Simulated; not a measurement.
Program: an electronic-structure code. Geometries: PBE0-D4/def2-TZVP. ΔE: electronic, gas phase. CBS: MP2 limit from def2 TZ/QZ plus the TZ coupled-cluster correction, frozen cores. This one scheme is used for every species. Functionals use def2-TZVPP. One conformer a species, not always the lowest.

Consider the formal exchange of groups at the Al–N bond: `C[NH][Al]([F])[F]` + `C[SiH2]C(C)=S` → `C[SiH2][Al]([F])[F]` + `CNC(C)=S`.

`C[NH][Al]([F])[F]`:

Cartesian coordinates in Å:
```
C 0.939 0.403 0.788
N -0.386 0.371 0.199
Al -0.971 -0.678 -1.069
F -2.517 -0.563 -1.606
F 0.021 -1.798 -1.744
H 0.918 0.189 1.862
H 1.429 1.373 0.647
H 1.574 -0.351 0.319
H -1.007 1.054 0.605
```

`C[SiH2]C(C)=S`:

Z-matrix (Å, degrees):
```
C
Si 1 1.857
H 1 1.093 2 110.2
H 1 1.091 2 110.6 3 120.3
H 1 1.091 2 110.6 3 -120.3
C 2 1.897 1 112.7 3 179.9
H 2 1.492 1 111.6 3 -59.9
H 2 1.492 1 111.6 3 59.8
S 6 1.620 2 119.8 1 -0.4
C 6 1.491 2 117.5 1 179.7
H 10 1.090 6 111.9 2 180.0
H 10 1.096 6 109.9 2 58.0
H 10 1.096 6 109.9 2 -58.1
```

`C[SiH2][Al]([F])[F]`:

Z-matrix (Å, degrees):
```
C
Si 1 1.877
H 1 1.092 2 110.9
H 1 1.092 2 110.9 3 119.9
H 1 1.092 2 110.4 3 -120.1
Al 2 2.436 1 112.5 3 -59.7
H 2 1.491 1 110.6 3 61.1
H 2 1.491 1 110.6 3 179.3
F 6 1.645 2 122.3 1 -178.1
F 6 1.647 2 121.3 1 2.0
```

`CNC(C)=S`:

```xyz
12

C    -1.270   -0.051   -0.829
N    -0.482    0.889   -0.072
C     0.660    0.630    0.579
C     1.131   -0.791    0.530
S     1.482    1.813    1.382
H    -2.174    0.450   -1.170
H    -0.734   -0.421   -1.710
H    -1.568   -0.910   -0.222
H    -0.779    1.851   -0.036
H     2.073   -0.881    1.063
H     1.267   -1.122   -0.504
H     0.394   -1.457    0.990
```

Problem. Is it downhill or uphill in electronic energy at CCSD(T)/CBS, and by how much? (An estimate is asked.)

Solution. The program gave: Uphill: ΔE = +12.1 kcal/mol.

Problem. What do these levels give: PBE-D4, r2SCAN-D4, ωB97X-V, B2PLYP, PBE, r2SCAN, SCS-MP2/def2-TZVPP, CCSD/def2-TZVPP, CCSD(T)/def2-TZVPP, HF/CBS(def2), MP2/CBS(def2), CCSD/CBS(def2)? (Best estimate.)

Solution. Computed: PBE-D4 3.3, r2SCAN-D4 7.0, ωB97X-V 7.8, B2PLYP 10.1, PBE 2.7, r2SCAN 6.9, SCS-MP2/def2-TZVPP 14.0, CCSD/def2-TZVPP 12.4, CCSD(T)/def2-TZVPP 12.0, HF/CBS(def2) 11.3, MP2/CBS(def2) 13.5, CCSD/CBS(def2) 12.5 kcal/mol.

Largest T1 diagnostic among the species: 0.015.

From PBE to PBE0 (25 % exact exchange), in def2-TZVPP and without D4, ΔE moves by +1.5 kcal/mol. In def2-TZVPP, CCSD(T) changes the Hartree–Fock value by +1.0 kcal/mol (the triples alone add −0.4 kcal/mol) and MP2 changes it by +2.5 kcal/mol. The D4 term adds +1.0 kcal/mol with B3LYP and +0.5 kcal/mol with PBE0; it sums over pairs of atoms, weighted by their polarisabilities, and B3LYP, whose exchange is more repulsive, gets the larger term.

B3LYP here is the variant with VWN-RPA as its local correlation; programs differ in this.

Wall times of runs on species here (9 to 13 atoms): PBE-D4/def2-TZVPP single point (4 runs), 2.6 to 4 s each on 2 to 4 threads; PBE0-D4/def2-TZVPP single point (4 runs), 2.8 to 5 s each on 2 to 4 threads; r2SCAN-D4/def2-TZVPP single point (4 runs), 4.6 to 6.5 s each on 2 to 4 threads; PBE0-D4/def2-TZVP relaxation (4 runs), 23 to 52 s each on 2 to 4 threads; CCSD(T)/def2-TZVPP single point (4 runs), 7.5 s to 3.3 min each on 2 to 4 threads, plus one NVIDIA H100 GPU for one of the runs; PBE0-D4/def2-TZVP vibrational analysis (2 runs), 3.2 to 3.8 min each on 2 to 4 threads. They ran on Arm Neoverse V1 or Arm Neoverse V2 (where recorded). Some hosts and some GPUs were shared, and the program was a development build.
